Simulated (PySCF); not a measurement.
C3H7ClSi, SMILES C[SiH2]/C=C/Cl. Heavy atoms are numbered as in [CH3:1][SiH2:2]/[CH:3]=[CH:4]/[Cl:5]. Hydrogens are named by the atom that carries them.

Geometry: ωB97X-D3(BJ)/def2-SVP. The structure was generated by enumeration; whether it is a known compound was not checked. One conformer was computed; it need not be the lowest.

Calculation: PySCF with PBE/def2-TZVP.

ESP charges are fitted to the potential on shells at 1.4 to 2.0 van der Waals radii. Atomic charges (e), one atom of each kind:

```csv
atom,Löwdin,Mulliken,IAO,ESP fit,meta-Löwdin
C1 (CH3),-0.46,-0.46,-0.73,-0.60,-0.59
Si2 (SiH2),(withheld),0.21,0.76,0.53,0.60
C3 (CH),(withheld),-0.21,-0.45,-0.27,-0.36
C4 (CH),-0.49,-0.05,-0.14,-0.16,-0.09
Cl5,(withheld),-0.09,-0.02,-0.06,-0.04
H on C1,0.13,0.13,0.16,0.16,0.13
H on Si2,-0.02,-0.04,-0.12,-0.13,-0.10
H on C3,(withheld),0.12,0.17,0.17,0.14
H on C4,0.13,0.14,0.17,0.18,0.14
```

Problem. Fill in the missing entries. (Estimate from the structure and the level; the computed values follow.)

Solution. 
- Si2 (SiH2), Löwdin: 0.27
- C3 (CH), Löwdin: -0.31
- Cl5, Löwdin: 0.36
- H on C3, Löwdin: 0.14

Computed Mayer and Wiberg (Löwdin basis) orders of the bonds:
```tsv
bond	Mayer	Wiberg
C1–Si2	1.01	1.24
Si2–C3	0.97	1.11
C3–C4	1.89	2.14
C4–Cl5	1.10	1.75
```
